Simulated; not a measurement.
Reaction (redistribution): `CO[SiH2]CF` + `[BH2][AlH][CH2][SiH3]` → `FC[SiH2][SiH3]` + `[BH2][AlH][CH2]OC`

Program: an electronic-structure code. Geometries: PBE0-D4/def2-TZVP. ΔE: electronic, gas phase. CBS: MP2 limit from def2 TZ/QZ plus the TZ coupled-cluster correction, frozen cores. One conformer a species, not always the lowest.

`CO[SiH2]CF`:

Cartesian coordinates in Å:
```
C -1.886 0.175 -0.270
O -0.841 0.975 0.241
Si 0.552 0.368 0.852
C 1.652 -0.380 -0.491
F 1.027 -1.488 -1.065
H -2.761 0.810 -0.414
H -2.150 -0.631 0.424
H -1.610 -0.271 -1.230
H 0.260 -0.696 1.853
H 1.284 1.503 1.466
H 1.860 0.341 -1.289
H 2.614 -0.706 -0.078
```

`[BH2][AlH][CH2][SiH3]`:

Cartesian coordinates in Å:
```
B -1.365 -0.889 2.110
Al -0.274 0.646 1.139
C 1.103 0.241 -0.195
Si 0.424 0.083 -1.926
H -2.385 -1.343 1.667
H -1.023 -1.379 3.152
H -0.572 2.181 1.454
H 1.611 -0.698 0.050
H 1.849 1.043 -0.195
H -0.315 1.318 -2.312
H -0.537 -1.053 -1.999
H 1.485 -0.150 -2.945
```

`FC[SiH2][SiH3]`:

Cartesian coordinates in Å:
```
F -0.415 2.151 -0.555
C -0.839 0.970 -1.157
Si 0.326 -0.460 -0.693
Si 0.536 -0.620 1.631
H -0.864 1.131 -2.240
H -1.862 0.766 -0.824
H -0.270 -1.707 -1.253
H 1.655 -0.246 -1.327
H 1.332 -1.826 1.987
H 1.213 0.582 2.181
H -0.813 -0.741 2.249
```

`[BH2][AlH][CH2]OC`:

Cartesian coordinates in Å:
```
B 1.126 0.633 1.382
Al 1.193 -1.120 0.239
C -0.276 -1.066 -1.125
O -0.729 0.264 -1.382
C -1.077 0.963 -0.253
H 1.715 1.637 1.081
H 0.488 0.699 2.398
H 2.104 -2.423 0.315
H -1.127 -1.688 -0.795
H 0.030 -1.470 -2.094
H -1.497 1.926 -0.548
H -0.172 1.221 0.383
H -1.776 0.425 0.400
```

```
                species  SCS-MP2/def2-TZVPP energy (Eh)
           `CO[SiH2]CF`                      -544.14271
`[BH2][AlH][CH2][SiH3]`                      -598.56739
       `FC[SiH2][SiH3]`                      -719.99815
    `[BH2][AlH][CH2]OC`                      -422.62543
```

Q: Work out ΔE.

A: ΔE = (-719.99815) + (-422.62543) − (-544.14271) − (-598.56739) = 0.08652 Eh = +227.2 kJ/mol. CCSD(T)/CBS gives +211.2 kJ/mol.

Largest T1 diagnostic among the species: 0.014.

From PBE to PBE0 (25 % exact exchange), in def2-TZVPP and without D4, ΔE moves by +22.9 kJ/mol. In def2-TZVPP, CCSD(T) changes the Hartree–Fock value by −46.0 kJ/mol (the triples alone add −8.6 kJ/mol) and MP2 changes it by −30.2 kJ/mol. The D4 term adds −3.9 kJ/mol with B3LYP and −1.9 kJ/mol with PBE0; it sums over pairs of atoms, weighted by their polarisabilities, and B3LYP, whose exchange is more repulsive, gets the larger term.

B3LYP here is the variant with VWN-RPA as its local correlation; programs differ in this.

Wall times of runs on species here (11 to 13 atoms): PBE0-D4/def2-TZVPP single point (4 runs), 1.2 to 4.3 s each; PBE0-D4/def2-TZVP relaxation (4 runs), 20 to 31 s each; CCSD(T)/def2-TZVPP single point (4 runs), 53 s to 9.5 min each; PBE0-D4/def2-TZVP vibrational analysis (2 runs), 72 s to 3.5 min each. They ran on 2 to 4 threads of AMD EPYC 9R45 or Arm Neoverse V2. The hosts were shared, so the times are rough. The program was a development build.
